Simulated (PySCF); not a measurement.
Species: C2H9GeN.
Z-matrix (Å and degrees, GFN2-xTB geometry), rows numbered from 1:
```
C 
C   1  1.5266
N   2  1.4503  1  113.93
Ge  3  1.8094  2  122.17  1   -77.37
H   1  1.0871  2  110.42  3   179.54
H   1  1.0893  2  109.87  3    59.48
H   1  1.0887  2  110.43  3   -60.22
H   2  1.0961  1  109.48  3   121.86
H   2  1.0936  1  109.34  3  -120.01
H   3  1.0119  2  110.49  1    63.00
H   4  1.4935  3  105.71  2   -55.24
H   4  1.5116  3  117.18  2    65.22
H   4  1.4920  3  105.24  2  -173.82
```

The closed-shell SCF was solved with PySCF and density fitting under several settings on one GFN2-xTB geometry (grid level 2 and gas phase unless stated).

```
           settings  basis functions  SCF cycles      E (Eh)  HOMO (eV)  LUMO (eV)  dipole (D)
      PBE0/pcSseg-1              137          11  -2212.7065      -6.53       0.88        0.96
CAM-B3LYP/def2-SVPD              170          10  -2213.0649      -7.96       1.05        0.93
```

Q: Estimate the rows for these settings: (1) KT3/STO-3G; (2) OLYP/aug-cc-pVDZ, IEF-PCM methanol, energy threshold 1e-07 Eh; (3) BLYP/pcSseg-1, IEF-PCM water.

A: 
```csv
settings,basis functions,SCF cycles,E (Eh),HOMO (eV),LUMO (eV),dipole (D)
KT3/STO-3G,42,10,-2198.1190,-1.95,5.46,0.79
"OLYP/aug-cc-pVDZ, IEF-PCM methanol, energy threshold 1e-07 Eh",186,9,-2213.8767,-5.00,-0.69,1.20
"BLYP/pcSseg-1, IEF-PCM water",137,12,-2213.1267,-4.97,0.28,1.23
```

Q: Over all rows, what range does the HOMO–LUMO gap span?

A: From 4.31 eV (OLYP/aug-cc-pVDZ, IEF-PCM methanol, energy threshold 1e-07 Eh) to 9.01 eV (CAM-B3LYP/def2-SVPD). The functional of the narrowest has no exact exchange, that of the widest range-separated exact exchange.

Q: And the dipole moment?

A: From 0.79 D (KT3/STO-3G) to 1.23 D (BLYP/pcSseg-1, IEF-PCM water); the largest is 1.56 times the smallest, and the median is 0.96 D.

Cycle counts include a coarse-grid stage where the run had one. KT3 was designed for NMR shieldings or shifts; total energies of different functionals aren't comparable. Geometry: GFN2-xTB, one conformer.

Wall times with 13 atoms in the input: KT3/STO-3G NMR shielding, 4.8 s; BLYP/pcSseg-1 NMR shielding, 11 s; PBE0/pcSseg-1 NMR shielding, 15 s; OLYP/aug-cc-pVDZ NMR shielding, 19 s; TDDFT CAM-B3LYP/def2-SVPD, 27 s. They ran on one thread of Arm Neoverse V1. Each time covers all that its run computed. The hosts were shared, so the times are rough.
